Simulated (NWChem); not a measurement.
|  | SMILES | formula | geometry optimised at |
|---|---|---|---|
| A | [Cl][Sn][SiH3] | SnSiH3Cl, singlet | PBE0/def2-SVP |
| B | [Be]([F])[Cl] | BeClF | PBE0/def2-SVP |
| C | [SH][GeH] | GeH2S, singlet | PBE0/def2-SVP |
| D | [SH][Ge][Br] | GeHSBr, singlet | PBE0/def2-SVP |

Q: Rank by lowest singlet excitation energy, lowest first, as NWChem gives it at PBE0/def2-SVPD, TDA; def2 core potentials past Kr. Flexible species stand in one conformer each, which need not be the lowest.

A: A (2.04 eV), C (3.26 eV), D (3.55 eV), B (7.90 eV)
